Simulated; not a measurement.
Values are calculated unless marked as measured or tabulated.
Species: Np X. Configuration: [Hg] 5f1 6p3. Level of theory: non-relativistic Kohn-Sham, LB94 model potential, spin-polarised, spherical densities, point nucleus; open shells are filled with parallel spins first (spin-orbit coupling, left out, can overturn this in heavy ions); relativity is left out, which matters for an element this heavy (a radial shooting solver on a logarithmic mesh with Libxc functionals).

X-ray form factor f0, the Fourier transform of the density (f0(0) = 84):

sin(theta)/lambda (1/angstrom)  f0 (electrons)
0.05                                    83.412
0.1                                     81.722
0.15                                    79.129
0.2                                     75.908
0.25                                    72.346
0.3                                     68.686
0.4                                     61.696
0.5                                     55.539
0.6                                     50.211
0.8                                     41.589
1                                       35.123
1.25                                    28.908
1.5                                     23.867
2                                       16.948

Cost: the calculation behind this took 0.56 s on one thread (processor not recorded).
